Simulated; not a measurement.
Computed with an electronic-structure code.

A structure relaxed at PBE0-D4/def2-TZVP, charge 0, multiplicity 1:

```xyz
12

C    -0.166    1.627   -1.218
C     0.179    0.387   -1.543
Sn    0.289   -1.182   -0.108
C    -0.224   -0.371    1.804
H    -0.412    1.913   -0.198
H    -0.220    2.423   -1.957
H     0.414    0.168   -2.583
H    -0.793   -2.439   -0.537
H     1.873   -1.833   -0.079
H    -1.236    0.035    1.780
H     0.473    0.423    2.073
H    -0.178   -1.151    2.565
```

Give its formula and SMILES.

C3H8Sn, `C=[CH][SnH2][CH3]`.

Point group (tolerance 0.08 Å, 0.16 Å for H)?

Cs.

Summarise the bond lengths by kind.

1 × C–C 1.328 Å; 6 × C–H 1.087 to 1.090 Å; 2 × C–Sn 2.129 to 2.139 Å; 2 × H–Sn 1.713 Å.

Wall time of a run on this molecule: PBE0-D4/def2-TZVP vibrational analysis, 1.9 min. It ran on 4 threads of Intel Xeon Platinum 8581C. Shared host; development build.
